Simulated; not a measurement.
`N#COC(O)O` and `BOC(O)O` differ in one atom or group.

PBE0-D4/def2-TZVP geometries, multiplicity 1. Each molecule was computed in one conformer, which needn't be the lowest.

```json
{"property": "LUMO energy (PBE/def2-TZVPP) / eV", "`N#COC(O)O`": "-0.52"}
{"property": "HOMO energy (PBE/def2-TZVPP) / eV", "`N#COC(O)O`": "-7.27"}
{"property": "size of the dipole moment (ωB97M-V/def2-TZVPP) / D", "`N#COC(O)O`": "3.14"}
{"property": "HOMO energy (PBE0/def2-TZVPP) / eV", "`N#COC(O)O`": "-8.76"}
{"property": "HOMO energy (ωB97M-V/def2-TZVPP) / eV", "`N#COC(O)O`": "-11.10"}
{"property": "HOMO–LUMO gap (PBE/def2-TZVPP) / eV", "`N#COC(O)O`": "6.75"}
```

Task: What does the change do to each property? (Estimate.)

Result: Computed: 
```
                                          property  `BOC(O)O`  shift
                 LUMO energy (PBE/def2-TZVPP) / eV      -1.67  -1.15
                 HOMO energy (PBE/def2-TZVPP) / eV      -7.22   0.05
size of the dipole moment (ωB97M-V/def2-TZVPP) / D       1.24  -1.90
                HOMO energy (PBE0/def2-TZVPP) / eV      -8.77  -0.01
             HOMO energy (ωB97M-V/def2-TZVPP) / eV     -11.17  -0.07
               HOMO–LUMO gap (PBE/def2-TZVPP) / eV       5.55  -1.20
```

Dipoles are sizes alone; their direction can turn.

Positive LUMOs are unbound, so they and the gaps depend on the basis.

Wall-clock times of runs on species here (9 to 10 atoms): PBE0-D4/def2-TZVPP single point (2 runs), 1.2 to 1.6 s each; B97M-V/def2-TZVPP single point, 3.6 s; wB97M-V/def2-TZVPP single point (2 runs), 3.8 to 4.9 s each; PBE0-D4/def2-TZVP relaxation (2 runs), 12 to 19 s each; PBE0-D4/def2-TZVP vibrational analysis, 86 s. They ran on 4 threads of Intel Xeon 6975P-C (where recorded). Some hosts were shared, and the program was a development build.
